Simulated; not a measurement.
Task: All-electron atom: neutral astatine in [Xe] 4f14 5d9.5 6s1.5 6p6 (fractional occupations, a model configuration). Calculated with a radial shooting solver on a logarithmic mesh with Libxc functionals: Dirac Kohn-Sham, PBE, spin-unpolarised, spherical densities, point nucleus; open shells are shared between the two j in proportion to 2j + 1. Some entries of the table are withheld. Estimate them.

orbital,occ.,eigenvalue (eV),<r^2> (bohr^2),r(max) (bohr)
1s1/2,2,-95762.40,0.0003248,0.009289
2s1/2,2,-17346.92,0.004850,0.05453
2p1/2,2,-16678.48,(1),0.03964
2p3/2,4,-14077.72,(2),0.04771
3s1/2,2,-4234.673,0.03139,0.1535
3p1/2,2,-3932.748,0.02843,0.1428
3p3/2,4,-3346.420,0.03470,0.1590
3d3/2,4,(3),0.02633,0.1231
3d5/2,6,(4),0.02801,0.1275
4s1/2,2,-1000.267,0.1489,0.3439
4p1/2,2,-867.9193,0.1503,0.3409
4p3/2,4,-721.4898,0.1802,0.3733
4d3/2,4,-507.4668,0.1847,0.3632
4d5/2,6,-480.1706,0.1947,0.3729
4f5/2,6,-201.2964,0.2043,0.3254
4f7/2,8,-194.8002,0.2100,0.3298
5s1/2,2,-189.4692,0.6953,0.7367
5p1/2,2,-142.1576,(5),0.7671
5p3/2,4,-112.1723,(6),0.8411
5d3/2,3.8,-44.7639,1.368,(7)
5d5/2,5.7,-40.7673,1.460,(8)
6s1/2,1.5,-20.6328,4.165,1.697
6p1/2,2,-9.8422,(9),1.946
6p3/2,4,-6.6093,(10),2.207

Result: 
(1) 2p1/2 <r^2> (bohr^2): 0.003395
(2) 2p3/2 <r^2> (bohr^2): 0.004571
(3) 3d3/2 eigenvalue (eV): -2856.560
(4) 3d5/2 eigenvalue (eV): -2733.316
(5) 5p1/2 <r^2> (bohr^2): 0.7808
(6) 5p3/2 <r^2> (bohr^2): 0.9473
(7) 5d3/2 r(max) (bohr): 0.9466
(8) 5d5/2 r(max) (bohr): 0.9739
(9) 6p1/2 <r^2> (bohr^2): 6.076
(10) 6p3/2 <r^2> (bohr^2): 8.144

Run time: the run behind this took 0.18 s (wall time) on one thread (processor not recorded).
